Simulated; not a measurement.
Trial structure: Ta(O)F3 (intended: SMILES [O]=[Ta]([F])([F])[F]), all coordinates scaled by 1.25.

```xyz
5

Ta     0.0159     0.0095    -0.0228
O      1.3144     0.7018    -1.5574
F      1.2348    -1.1648     1.5278
F     -1.5848    -1.3554    -0.9350
F     -0.9802     1.8089     0.9874
```
Charge 0, spin multiplicity 1.

Task: Describe the outcome of relaxing it with PBE-D3(BJ)/def2-TZVP with def2 ECPs, restricted.

Result: After 7 energy evaluations the energy has fallen by 156.6 kcal/mol and the intended bonds are there. The end point (C3v): minimum.

Final geometry:
```xyz
5

Ta    -0.0059    -0.0031     0.0070
O      1.0476     0.5568    -1.2422
F      1.0483    -0.9558     1.2430
F     -1.2946    -1.1121    -0.8029
F     -0.7954     1.5142     0.7952
```

Spin–orbit coupling is left out, which matters for heavy atoms. Bonds are judged by distance (1.2 times the sum of covalent radii, 1.32 for bridging hydrogen, 1.5 where pieces are held stiffly; atoms across a flat four-ring of two O, N, S or halogen bridges, and doubly bridged s-block atoms, are not joined).
